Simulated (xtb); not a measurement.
CH9AlO2Si2, charge +2, triplet, at the geometry of the source list (GFN-xTB shapes and energies of metal compounds can be far from the true ones) (a state made from the parent by changing its charge; the spin is typed, not shown lowest); xtb with GFN0-xTB.

xtb was given this input:
```
$ xtb mol.xyz --gfn 0 --chrg 2 --uhf 2 --json

# file mol.xyz
15

Al     0.23320000     0.34140000     0.33050000
C      1.06240000     1.71050000     1.50460000
H      1.71880000     1.27540000     2.25640000
H      0.28880000     2.28290000     2.01720000
H      1.64360000     2.42470000     0.92000000
O     -0.89230000     0.82120000    -0.81940000
Si    -1.96860000     1.22190000    -1.97150000
H     -3.29470000     0.88970000    -1.44550000
H     -1.65000000     0.45990000    -3.18450000
H     -1.81570000     2.66310000    -2.18920000
O      0.60780000    -1.29360000     0.44710000
Si     0.94690000    -2.88110000     0.51610000
H     -0.28510000    -3.57150000     0.90400000
H      1.99350000    -3.05390000     1.52560000
H      1.41140000    -3.29080000    -0.81140000
```

Output, abridged:

```
   ID    Z sym.   atoms
    1   13 Al     1
    2    6 C      2
    3    1 H      3-5, 8-10, 13-15
    4    8 O      6, 11
    5   14 Si     7, 12

           -------------------------------------------------
          |                Calculation Setup                |
           -------------------------------------------------

           -------------------------------------------------
          |                 G F N 0 - x T B                 |
           -------------------------------------------------

          ...................................................
          :                      SETUP                      :
          :.................................................:
          :  # basis functions                  60          :
          :  # atomic orbitals                  57          :
          :  # shells                           33          :
          :  # electrons                        34          :
          :  electronic temp.          300.0000000     K    :
          :  accuracy                    1.0000000          :
          :  -> integral cutoff          0.2500000E+02      :
          :  -> integral neglect         0.1000000E-07      :
          ...................................................

         :::::::::::::::::::::::::::::::::::::::::::::::::::::
         ::                     SUMMARY                     ::
         :::::::::::::::::::::::::::::::::::::::::::::::::::::
         :: total energy             -14.979526102760 Eh    ::
         :: gradient norm              0.041651963826 Eh/a0 ::
         :: HOMO-LUMO gap              4.631686820914 eV    ::
         ::.................................................::
         :: H0 energy                -17.826527957057 Eh    ::
         :: repulsion energy           0.176285903959 Eh    ::
         :: electrostat energy         2.673965543347 Eh    ::
         :: -> Gsolv                   0.000000000000 Eh    ::
         ::    -> Gsasa                0.000000000000 Eh    ::
         ::    -> Gshift               0.000000000000 Eh    ::
         :: dispersion energy         -0.003249593009 Eh    ::
         :: short-range corr.         -0.000000000000 Eh    ::
         :: add. restraining           0.000000000000 Eh    ::
         :: total charge               2.000000000000 e     ::
         :::::::::::::::::::::::::::::::::::::::::::::::::::::

           -------------------------------------------------
[...]
    10   1 H        0.918     0.107     1.725     2.054
    11   8 O        1.504    -0.401    20.842     6.167
    12  14 Si       3.585     0.609   134.648    21.525
    13   1 H        0.918     0.107     1.726     2.055
    14   1 H        0.918     0.107     1.722     2.052
    15   1 H        0.918     0.106     1.736     2.061

 Mol. C6AA /au·bohr⁶  :       3579.533995
 Mol. C8AA /au·bohr⁸  :     174008.950984
 Mol. α(0) /au        :        103.597944

Wiberg/Mayer (AO) data.
largest (>0.10) Wiberg bond orders for each atom

 ---------------------------------------------------------------------------
     #   Z sym  total        # sym  WBO       # sym  WBO       # sym  WBO
 ---------------------------------------------------------------------------
     1  13 Al   2.722 --    11 O    0.934     6 O    0.928     2 C    0.595
     2   6 C    3.651 --     3 H    0.934     5 H    0.927     4 H    0.927
                             1 Al   0.595    11 O    0.119     6 O    0.118
     3   1 H    0.983 --     2 C    0.934
     4   1 H    0.984 --     2 C    0.927
     5   1 H    0.984 --     2 C    0.927
     6   8 O    2.360 --     7 Si   1.110     1 Al   0.928    11 O    0.130
                             2 C    0.118
     7  14 Si   3.817 --     6 O    1.110     8 H    0.880     9 H    0.879
                            10 H    0.872
     8   1 H    0.902 --     7 Si   0.880
     9   1 H    0.902 --     7 Si   0.879
    10   1 H    0.898 --     7 Si   0.872
    11   8 O    2.371 --    12 Si   1.115     1 Al   0.934     6 O    0.130
                             2 C    0.119
    12  14 Si   3.825 --    11 O    1.115    15 H    0.880    13 H    0.880
                            14 H    0.873
    13   1 H    0.902 --    12 Si   0.880
    14   1 H    0.899 --    12 Si   0.873
    15   1 H    0.902 --    12 Si   0.880
 ---------------------------------------------------------------------------

Topologies differ in total number of bonds
Writing topology from bond orders to xtbtopo.mol

 dipole moment from electron density (au)
     X       Y       Z
   0.9152   1.4466   1.2802  total (Debye):    5.433

           -------------------------------------------------
          | TOTAL ENERGY              -14.979526102760 Eh   |
          | GRADIENT NORM               0.041651963826 Eh/α |
          | HOMO-LUMO GAP               4.631686820914 eV   |
           -------------------------------------------------

normal termination of xtb
```
